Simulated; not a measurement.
Reactions of BBrClHS (`SB(Cl)Br`).

Gas-phase electronic energies from the program, PBE0-D4/def2-TZVP geometries. CCSD(T)/CBS is the MP2 limit (def2-TZVPP, def2-QZVPP) plus CCSD(T) − MP2 in def2-TZVPP, frozen cores. This one scheme is used for every species, atoms too. Functionals use def2-TZVPP. Open shells (•) are unrestricted, without spin–orbit coupling. Spin–orbit coupling would lower the free atoms: a little for Cl. For Br, Ge outer-core shells are correlated without core-valence functions, so the limit isn't a true one: a few kJ/mol of doubt a bond, and 10 to 20 or more in all where bonds break to atoms. Scalar relativity is left out up to krypton. One conformer a species, not always the lowest.

```json
{"reaction": "`SB(Cl)Br` + H₂O → `OB(S)Cl` + HBr", "CCSD(T)/CBS(def2) (kJ/mol)": "-50"}
{"reaction": "`SB(Cl)Br` + `N[SiH](O)Cl` → `NB(S)Cl` + `O[SiH](Cl)Br`", "CCSD(T)/CBS(def2) (kJ/mol)": "?"}
{"reaction": "`SB(Cl)Br` + NH₃ → `NB(S)Cl` + HBr", "CCSD(T)/CBS(def2) (kJ/mol)": "?"}
{"reaction": "`SB(Cl)Br` + H–F → `FB(Cl)Br` + H₂S", "CCSD(T)/CBS(def2) (kJ/mol)": "-55"}
{"reaction": "`SB(Cl)Br` → `S[B]Br`• + Cl•", "CCSD(T)/CBS(def2) (kJ/mol)": "?"}
{"reaction": "`SB(Cl)Br` + `FCCl` → `SB(Cl)Cl` + `FCBr`", "CCSD(T)/CBS(def2) (kJ/mol)": "-9"}
{"reaction": "`SB(Cl)Br` + `C#CCOC` → `COB(S)Br` + `C#CCCl`", "CCSD(T)/CBS(def2) (kJ/mol)": "-60"}
{"reaction": "`SB(Cl)Br` + `[NH2][Al]([NH2])[Br]` → `ClB(Br)Br` + `[NH2][Al]([NH2])[SH]`", "CCSD(T)/CBS(def2) (kJ/mol)": "62"}
{"reaction": "`SB(Cl)Br` + `F[SiH2][GeH3]` → `FB(Cl)Br` + `S[SiH2][GeH3]`", "CCSD(T)/CBS(def2) (kJ/mol)": "7"}
{"reaction": "`SB(Cl)Br` + `CC` → `CCB(S)Br` + HCl", "CCSD(T)/CBS(def2) (kJ/mol)": "68"}
```

(1) Fill in the missing values. (Estimate.)

Largest T1 diagnostic: 0.014, for `S[B]Br`•.

Results:

(1) The calculation gave: `SB(Cl)Br` + `N[SiH](O)Cl` → `NB(S)Cl` + `O[SiH](Cl)Br`: -65.8 kJ/mol; `SB(Cl)Br` + NH₃ → `NB(S)Cl` + HBr: -36.1 kJ/mol; `SB(Cl)Br` → `S[B]Br`• + Cl•: +497.6 kJ/mol.

Wall times of runs on species here (2 to 11 atoms): PBE0-D4/def2-TZVPP single point (26 runs), 0.15 to 8.5 s each; PBE0-D4/def2-TZVP relaxation (25 runs), 0.6 to 76 s each; MP2/def2-QZVPP single point (17 runs), 5.5 to 52 s each; PBE0-D4/def2-TZVP vibrational analysis (26 runs), 0.8 s to 4.4 min each. They ran on 2 to 4 threads of various AMD EPYC, Arm Neoverse and Intel Xeon processors (where recorded). Some hosts were shared with other jobs. The program was a development build.
